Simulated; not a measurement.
`O[SiH](F)[SiH2]F` → `O[SiH2]F` + `F[SiH]` at 600 K and 1 bar (silylene formation by 1,1-elimination).

Gas-phase electronic energies from the program, PBE0-D4/def2-TZVP geometries. CCSD(T)/CBS is the MP2 limit (def2-TZVPP, def2-QZVPP) plus CCSD(T) − MP2 in def2-TZVPP, frozen cores. This one scheme is used for every species. Each species was taken in one conformer, which may not be the lowest.

| species | CCSD(T)/CBS energy (Eh) | H − E (kJ/mol) | S (J/(mol·K)) |
| --- | --- | --- | --- |
| `O[SiH](F)[SiH2]F` | -855.49429 | 185.1 | 456.2 |
| `O[SiH2]F` | -465.96250 | 127.7 | 331.5 |
| `F[SiH]` | -389.46371 | 45.2 | 268.7 |

H − E and S are ideal-gas, rigid-rotor, harmonic terms from PBE0-D4/def2-TZVP, for one conformer and one mirror image of each species. 1 Eh = 2625.50 kJ/mol, R = 8.31446 J/(mol·K).

Problem. By hand: ΔE, ΔH, ΔS and ΔG.

Solution. ΔE = (-465.96250) + (-389.46371) − (-855.49429) = 0.06808 Eh = 178.7 kJ/mol. Δ(H − E) = 127.7 + 45.2 − 185.1 = -12.2, so ΔH = 166.5 kJ/mol. ΔS = 331.5 + 268.7 − 456.2 = 144.0 J/(mol·K). ΔG = 166.5 − 600 × (144.0)/1000 = 80.1 kJ/mol.

Problem. By hand: the equilibrium constant, and the temperature at which ΔG would vanish if ΔH and ΔS stayed fixed.

Solution. log₁₀ K = −ΔG/(RT ln 10) = -7.0. ΔG = 0 at ΔH/ΔS = 1156 K.

The number of gas molecules changes by +1, which sets the sign of ΔS. A doubt of 5 kJ/mol in ΔE shifts log₁₀ K by 0.4 here. Other conformers and mirror images would add mixing entropy, several J/(mol·K) or more a flexible species. Modes under 60 cm⁻¹, often nearly free rotors, make the harmonic entropy too high. These are equilibria of isolated gas molecules and say nothing of rates. Largest T1 diagnostic: 0.015 (customary marks: 0.02 for closed shells, 0.045 for open ones).

Wall-clock times of runs on species here (3 to 9 atoms): PBE0-D4/def2-TZVPP single point (3 runs), 0.4 to 2 s each; MP2/def2-QZVPP single point (2 runs), 7.5 to 12 s each; PBE0-D4/def2-TZVP relaxation (3 runs), 3 to 34 s each; PBE0-D4/def2-TZVP vibrational analysis (3 runs), 3.7 to 76 s each. They ran on 2 to 4 threads of Arm Neoverse V2 (where recorded). Some hosts were shared with other jobs. The program was a development build.
